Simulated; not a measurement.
Born–Oppenheimer molecular dynamics of ClGaH5Si (8 atoms, charge 0, multiplicity 2). It starts at the highest image of a converged band. Of that band: A vibrational analysis at the climbing image gives 2 clearly imaginary modes (371i, 326i cm⁻¹): a point of higher order, so a lower path passes nearby.

Computed with UKS PBE0/def2-SVP.

```
ensemble                      : NVE (velocity Verlet)
time step                     : 0.5 fs
steps asked                   : 200
starting velocities drawn for : 100 K
seed                          : 8172
```

First frame:

```xyz
8
Properties=species:S:1:pos:R:3
Ga -0.001 -0.001 0.031
Cl 0.000 -0.002 2.514
H 1.397 0.001 -0.716
H -1.398 0.001 -0.719
Si 0.002 0.000 4.888
H -0.765 -1.192 5.352
H 1.415 -0.067 5.359
H -0.649 1.259 5.352
```

(1) What does the run give?

(2) What happens to the structure?

(3) How do temperature and energy run in time?

Answers

(1) The run went to its last step.

```json
{"steps done": "200", "time covered": "100 fs", "mean temperature over the second half": "403 K", "spread of the potential energy over the second half": "13.7 meV per atom", "mean potential energy of the second half above the start": "-29.4 meV per atom"}
```

The conserved energy stayed within 0.014 meV per atom of its start (net change 0 meV per atom), so the integration is sound. The kinetic energy rose, since the run started high on the potential surface and went downhill. It ends in pieces (ClGaH2 + H3Si), so much of that is their flight and rotation, not heat. A run of 0.1 ps of so small a system gives no equilibrium averages.

(2) Between its relaxed ends the band would form Cl2–Si5 and break Ga1–Cl2. These pairs go: Cl2–Si5 2.37 → 3.23 Å, Ga1–Cl2 2.48 → 2.05 Å. In the last frame they stand as before the step (other bonds may differ from the relaxed reactants and products). It ends as ClGaH2 + H3Si. Pairs count as bonded within 1.25 times the sum of covalent radii (0.12 Å more for H–H). The details hang on the random start.

(3) 
```
time (fs)  T (K)  potential energy less start (eV)  conserved less start (meV/atom)
        0    100                             0.000                             0.00
        8     78                             0.017                             0.00
       16     80                             0.015                             0.00
       24     69                             0.024                             0.01
       32     56                             0.034                             0.01
       40     66                             0.026                             0.01
       48    102                            -0.002                             0.01
       56    211                            -0.086                             0.01
       64    406                            -0.238                             0.01
       72    595                            -0.384                             0.00
       80    498                            -0.309                             0.00
       88    297                            -0.153                             0.01
       96    451                            -0.272                             0.01
```

The run took 4.8 min on 4 threads of Intel(R) Xeon(R) CPU @ 2.60GHz (Ice Lake) (shared host), peak memory 0.31 GiB.
